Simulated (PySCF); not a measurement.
All values below come from B3LYP-D3(BJ)/def2-TZVP // r2SCAN-D4/def2-SVP in PySCF. Gas-phase values, no solvent. One relaxed conformer stands for a flexible species; it need not be the lowest. B3LYP has the VWN-RPA correlation part, as in Gaussian. 

Reference species: [Hf(Br)4] (neutral, multiplicity 1).

The charge on the central atom (Mulliken) is 1.15 e, the coordination number is 4 and the HOMO is -8.63 eV.

Changed species: [Hf(CH3)2(Br)2] (2 of 4 CH3 replaced by Br; the reference has 4 of 4 CH3 replaced by Br).

Problem. Predict the effect on the charge on the central atom (Mulliken), coordination number and HOMO.

Solution. the charge on the central atom (Mulliken) goes up by 0.07 e, to 1.22 e; the coordination number hardly moves; the HOMO increases by 0.70 eV, to -7.93 eV.
